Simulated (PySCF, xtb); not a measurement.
Acid–base and redox partners of C1CCO1. All species are isolated molecules in the gas phase. Strings in code marks are SMILES.

Quantity: proton affinity at 298 K, in kJ/mol. Thermal and zero-point terms are GFN2-xTB rigid-rotor harmonic values (xtb).

Case: proton added at O3: `C1C[OH+]C1`. The other species in the difference include `C1COC1` (neutral, multiplicity 1). Geometry of `C1CC[OH+]1` (charge +1, multiplicity 1, Å):

```xyz
11

C     -0.1853    -0.9602    -0.1490
C     -1.0372     0.3058    -0.0466
O      0.1777     1.0580     0.5220
C      1.0695    -0.1250     0.1094
H     -0.3905    -1.6783     0.6396
H     -0.2148    -1.4545    -1.1154
H     -1.3207     0.7721    -0.9859
H     -1.8260     0.3534     0.6957
H      0.3843     1.9302     0.1399
H      1.6424     0.1663    -0.7665
H      1.7007    -0.3677     0.9568
```

Problem. Predict the proton affinity at 298 K from PBE-D3(BJ)/def2-TZVP // B3LYP-D3(BJ)/def2-TZVP (PySCF).

Solution. 814.1 kJ/mol.
